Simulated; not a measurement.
Reactions of C₂H₇AlSi, SMILES `[CH3][Al]1[CH2][SiH2]1`.

Computed with an electronic-structure code on PBE0-D4/def2-TZVP structures; ΔE is electronic, products minus reactants. CCSD(T)/CBS adds triple-zeta CCSD(T) − MP2 to the extrapolated MP2 energy (def2 sets, frozen cores). This one scheme is used for every species. def2 core potentials past Kr. For Br, Ge, Sb outer-core shells are correlated without core-valence functions, which leaves a few kJ/mol of doubt a bond. Scalar relativity is left out up to krypton. Each species was taken in one conformer, which may not be the lowest.

```
                                                                                       reaction  CCSD(T)/CBS(def2) (kJ/mol)
          `[CH3][Al]1[CH2][SiH2]1` + `[NH2][SbH][OH]` → `C[O][SbH][NH2]` + `[CH2]1[AlH][SiH2]1`                          99
              `[CH3][Al]1[CH2][SiH2]1` + `[GeH3][CH2]CBr` → `[GeH3][Al]1[CH2][SiH2]1` + `CCCBr`                         -11
                     `[CH3][Al]1[CH2][SiH2]1` + `CC[Si]S` → `[SH][Al]1[CH2][SiH2]1` + `CC[Si]C`                           5
                 `[CH3][Al]1[CH2][SiH2]1` + `B[SiH2]CF` → `[CH3][Al]1[CH2][SiH]1F` + `B[SiH2]C`                        -246
                              `[CH3][Al]1[CH2][SiH2]1` + GeH₄ → `[GeH3][Al]1[CH2][SiH2]1` + CH₄                           ?
          `[CH3][Al]1[CH2][SiH2]1` + `F[SiH2]O[SiH3]` → `[SiH3][Al]1[CH2][SiH2]1` + `CO[SiH2]F`                           ?
`[CH3][Al]1[CH2][SiH2]1` + `C=C[SiH](F)O[SiH3]` → `[F][Al]1[CH2][SiH2]1` + `C=C[SiH](C)O[SiH3]`                         -23
                `[CH3][Al]1[CH2][SiH2]1` + `BN[SiH2]Cl` → `[Cl][Al]1[CH2][SiH2]1` + `BN[SiH2]C`                         -56
                   `[CH3][Al]1[CH2][SiH2]1` + `NC(O)(O)F` → `COC(N)(O)F` + `[CH2]1[AlH][SiH2]1`                           ?
```

Question: Fill in the missing values. (Estimate.)

Answer: The calculation gave: `[CH3][Al]1[CH2][SiH2]1` + GeH₄ → `[GeH3][Al]1[CH2][SiH2]1` + CH₄: -42.1 kJ/mol; `[CH3][Al]1[CH2][SiH2]1` + `F[SiH2]O[SiH3]` → `[SiH3][Al]1[CH2][SiH2]1` + `CO[SiH2]F`: +189.5 kJ/mol; `[CH3][Al]1[CH2][SiH2]1` + `NC(O)(O)F` → `COC(N)(O)F` + `[CH2]1[AlH][SiH2]1`: +94.4 kJ/mol.

Largest T1 diagnostic: 0.014, for `[NH2][SbH][OH]`.

Wall times of runs on species here (5 to 16 atoms): PBE0-D4/def2-TZVP relaxation (26 runs), 0.85 s to 2 min each on 2 to 4 threads, plus one NVIDIA H100 GPU for 3 of the runs; PBE0-D4/def2-TZVP vibrational analysis (20 runs), 1.7 s to 7.6 min each on 2 to 3 threads, plus one NVIDIA H100 GPU for 2 of the runs. They ran on various AMD EPYC, Arm Neoverse and Intel Xeon processors (where recorded). Some hosts and some GPUs were shared, so the times are rough. The program was a development build.
